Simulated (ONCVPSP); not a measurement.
**LDA (Perdew-Wang 92) ONCV dataset for fermium, scalar-relativistic all-electron reference.**

* Element: Fm
* Generator: ONCVPSP 4.0.1
* Type: optimised norm-conserving Vanderbilt (ONCV)
* Functional: LDA (Perdew-Wang 92)
* Relativity: scalar-relativistic
* Frozen core: [Xe] 4f14 5d10
* Valence charge: 22
* Reference configuration: 5f12 6s2 6p6 6d0.5 7s1.5
* Partial waves: 6s+7s: rc 1.70 bohr, ncon 4, nbas 7, qcut 8.1 1/bohr, 2 projectors; 6p: rc 2.70 bohr, ncon 3, nbas 7, qcut 6.4 1/bohr, 2 projectors, debl 2.2 Ha; 6d: rc 4.00 bohr, ncon 4, nbas 9, qcut 4.7 1/bohr, 2 projectors, debl 2.6 Ha; 5f: rc 1.00 bohr, ncon 4, nbas 7, qcut 9.6 1/bohr, 1 projector
* Local potential: polynomial inside 0.65 bohr (lpopt 5, dvloc0 0 Ha)
* Core correction: none

All-electron outer shells of the reference configuration (LDA (PZ), scalar-relativistic, ld1.x):

```json
{"shell": "5d", "level (eV)": "-136.51", "outermost node (bohr)": "0.37", "outermost maximum (bohr)": "0.68"}
{"shell": "6s", "level (eV)": "-60.34", "outermost node (bohr)": "0.66", "outermost maximum (bohr)": "1.14"}
{"shell": "6p", "level (eV)": "-25.12", "outermost node (bohr)": "0.76", "outermost maximum (bohr)": "1.39"}
{"shell": "5f", "level (eV)": "-5.12", "outermost node (bohr)": "0.37", "outermost maximum (bohr)": "0.82"}
{"shell": "7s", "level (eV)": "-4.34", "outermost node (bohr)": "1.50", "outermost maximum (bohr)": "3.14"}
{"shell": "6d", "level (eV)": "-0.75", "outermost node (bohr)": "0.91", "outermost maximum (bohr)": "2.45"}
```

Question: Does the generator finish with these settings?

Answer: No. ONCVPSP 4.0.1 stopped with "ERROR pspot: first pseudo wave function has node, program will stop": the optimised pseudo-wave of the first projector has a node, so the radial equation cannot be inverted for a potential. It happened in the s channel.

Cost: the ONCVPSP run behind this lasted 0.43 s of wall time on one thread (processor not recorded).
